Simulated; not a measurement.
Results of a calculation; reference values are marked as such.
Question: Ac20+, configuration [Kr] 4d10 4f14 5s1 5p6 5d1 5f1 (not the ground configuration). Code: a radial shooting solver on a logarithmic mesh with Libxc functionals. Model: Dirac Kohn-Sham, B86b exchange with PBE correlation, spin-unpolarised, spherical densities, finite nucleus; open shells fill j = l - 1/2 first; Fermi nuclear charge, rms radius 5.6697 fm. Some entries of the table are withheld. Estimate them.

orbital  occ.  eigenvalue (eV)  <r> (bohr)
1s1/2       2        -107221.1     0.01433
2s1/2       2        -20142.55     0.05945
2p1/2       2        -19434.75     0.04832
2p3/2       4        -16183.75     0.05813
3s1/2       2        -5350.876      0.1545
3p1/2       2              (1)      0.1454
3p3/2       4              (2)      0.1631
3d3/2       4        -3757.312      0.1409
3d5/2       6        -3603.715      0.1462
4s1/2       2        -1651.222      0.3365
4p1/2       2        -1505.531      0.3352
4p3/2       4        -1313.555      0.3703
4d3/2       4        -1078.061      0.3679
4d5/2       6        -1042.179      0.3784
4f5/2       6        -733.2644      0.3687
4f7/2       8        -724.0608      0.3738
5s1/2       1        -662.5169         (3)
5p1/2       2        -604.2712      0.7021
5p3/2       4        -552.9848      0.7613
5d3/2       1        -462.3514      0.8142
5d5/2       0        -453.3026      0.8309
6s1/2       0        -355.0833       1.199
5f5/2       1        -345.8758         (4)
5f7/2       0        -343.8199         (5)
6p1/2       0        -329.4761       1.247
6p3/2       0        -309.4150       1.326
6d3/2       0        -268.7293       1.431
6d5/2       0        -264.9671       1.452
6f5/2       0        -216.0934         (6)
6f7/2       0        -215.1363         (7)

Answer: 
(1) 3p1/2 eigenvalue (eV): -5026.201
(2) 3p3/2 eigenvalue (eV): -4282.809
(3) 5s1/2 <r> (bohr): 0.6809
(4) 5f5/2 <r> (bohr): 0.9342
(5) 5f7/2 <r> (bohr): 0.9412
(6) 6f5/2 <r> (bohr): 1.631
(7) 6f7/2 <r> (bohr): 1.639

The calculation behind this took 0.24 s on one thread (processor not recorded).
